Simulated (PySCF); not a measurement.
# One molecule, a ladder of functionals, a line

Molecule: `C1CCN(C)C1=O`, C5H9NO.

Molfile (atoms numbered from 1):
```
C5H9NO
     RDKit          3D

 16 16  0  0  0  0  0  0  0  0999 V2000
    2.1433   -0.0668    0.2900 C   0  0  0  0  0  0  0  0  0  0  0  0
    0.7241   -0.0946    0.1039 N   0  0  0  0  0  0  0  0  0  0  0  0
    0.0220    0.8432   -0.7372 C   0  0  0  0  0  0  0  0  0  0  0  0
   -1.3936    0.2595   -0.8117 C   0  0  0  0  0  0  0  0  0  0  0  0
   -1.5268   -0.5342    0.4833 C   0  0  0  0  0  0  0  0  0  0  0  0
   -0.0965   -0.8950    0.8511 C   0  0  0  0  0  0  0  0  0  0  0  0
    0.2689   -1.7091    1.6697 O   0  0  0  0  0  0  0  0  0  0  0  0
    2.4811    0.9040    0.6941 H   0  0  0  0  0  0  0  0  0  0  0  0
    2.6773   -0.2505   -0.6575 H   0  0  0  0  0  0  0  0  0  0  0  0
    2.3984   -0.8587    1.0076 H   0  0  0  0  0  0  0  0  0  0  0  0
    0.0288    1.8587   -0.2925 H   0  0  0  0  0  0  0  0  0  0  0  0
    0.5003    0.9218   -1.7278 H   0  0  0  0  0  0  0  0  0  0  0  0
   -1.4648   -0.4189   -1.6757 H   0  0  0  0  0  0  0  0  0  0  0  0
   -2.1598    1.0363   -0.9382 H   0  0  0  0  0  0  0  0  0  0  0  0
   -1.9358    0.0722    1.3092 H   0  0  0  0  0  0  0  0  0  0  0  0
   -2.1446   -1.4391    0.4115 H   0  0  0  0  0  0  0  0  0  0  0  0
  1  2  1  0
  2  3  1  0
  3  4  1  0
  4  5  1  0
  5  6  1  0
  6  7  2  0
  6  2  1  0
  1  8  1  0
  1  9  1  0
  1 10  1  0
  3 11  1  0
  3 12  1  0
  4 13  1  0
  4 14  1  0
  5 15  1  0
  5 16  1  0
M  END
```

GIAO shieldings (ppm, equivalent atoms averaged) in PySCF on the PBE0-D3(BJ)/def2-SVP geometry, basis pcSseg-1, gas phase, non-relativistic:

```csv
functional,exact exchange (%),σ(C3),σ(C5),σ(C1),σ(C4)
BP86,0,127.7,147.0,150.5,157.9
PBE,0,127.9,147.2,151.2,158.4
B3LYP,20,128.1,146.4,150.4,157.5
PBE0,25,134.7,152.6,155.9,163.6
HF,100,147.1,161.8,164.2,172.0
```

Question: Fit each shielding as a line in the percentage of exact exchange.

Answer: σ(C3) = 127.4 + 0.20 x (rms 1.8 ppm); σ(C5) = 146.6 + 0.15 x (rms 1.8 ppm); σ(C1) = 150.5 + 0.14 x (rms 1.6 ppm); σ(C4) = 157.8 + 0.14 x (rms 1.7 ppm). The functionals also differ in their semilocal parts, which the line can't hold; Hartree–Fock has no correlation at all.

Question: What does the line predict for BHandHLYP (50 %), and what does the run give?

Answer: σ(C3): 137.4 predicted, 135.6 computed; σ(C5): 154.1 predicted, 152.4 computed; σ(C1): 157.5 predicted, 155.9 computed; σ(C4): 164.8 predicted, 163.4 computed ppm.

Wall time of the runs with 16 atoms in the input: HF/pcSseg-1 NMR shielding, 7.1 s; BHandHLYP/pcSseg-1 NMR shielding, 18 s; BP86/pcSseg-1 NMR shielding, 24 s; PBE/pcSseg-1 NMR shielding, 24 s; B3LYP/pcSseg-1 NMR shielding, 31 s; PBE0/pcSseg-1 NMR shielding, 32 s. They ran on one thread (processor not recorded). This isn't a like-for-like benchmark.
